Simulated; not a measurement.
Reactions of CH5BO2 (`COBO`).

Calculated with an electronic-structure code (gas phase, PBE0-D4/def2-TZVP geometries, no zero-point term in ΔE). CCSD(T)/CBS adds triple-zeta CCSD(T) − MP2 to the extrapolated MP2 energy (def2 sets, frozen cores). This one scheme is used for every species. Functionals use def2-TZVPP. B3LYP here is the variant with VWN-RPA as its local correlation; programs differ in this. Elements past krypton have def2 core potentials. For Te outer-core shells are correlated without core-valence functions, which leaves a few kJ/mol of doubt a bond. Each species was taken in one conformer, which may not be the lowest.

| reaction | HF/CBS(def2) (kcal/mol) | B3LYP-D4 (kcal/mol) | CCSD(T)/CBS(def2) (kcal/mol) |
| --- | --- | --- | --- |
| `COBO` + `C[SiH](N)[TeH]` → `OB[TeH]` + `CO[SiH](C)N` | 11.9 | 11.7 | 11.3 |
| `COBO` + `SC[TeH]` → `COBS` + `OC[TeH]` | 24.8 | 22.4 | 23.8 |
| `COBO` + `OCO` → `OBOCO` + CH₃OH | 2.9 | 3.2 | 3.0 |
| `COBO` + `N[SiH]1SS1` → `OB[SiH]1SS1` + `CON` | 110.8 | 102.7 | 104.9 |
| `COBO` + H–F → `OBF` + CH₃OH | -5.5 | -3.1 | -2.0 |
| `COBO` + `CO[Si](N)(F)Cl` → `CN[Si](F)(Cl)OC` + `OBO` | -0.7 | -2.6 | -3.2 |
| `COBO` + `BC` → `CBBO` + CH₃OH | 44.7 | 41.0 | 40.6 |
| `COBO` + `O=CN[SiH2]O` → `OBN[SiH2]O` + `COC=O` | 8.8 | 8.5 | 7.8 |
| `COBO` + H₂ → `BOC` + H₂O | 26.1 | 28.1 | 26.7 |
| `COBO` + `B[Si](C)(N)F` → `C[Si](N)(F)BO` + `BOC` | 1.3 | -2.2 | -1.7 |

Largest T1 diagnostic: 0.015, for `COC=O`.

Wall times of runs on species here (2 to 14 atoms): PBE0-D4/def2-TZVPP single point (28 runs), 0.05 to 6.5 s each on 2 to 4 threads, plus one NVIDIA H100 GPU for 3 of the runs; PBE0-D4/def2-TZVP vibrational analysis (19 runs), 0.15 s to 2.9 min each on 2 to 4 threads. They ran on various AMD EPYC, Arm Neoverse and Intel Xeon processors (where recorded). Some hosts and some GPUs were shared, so the times are rough. The program was a development build.
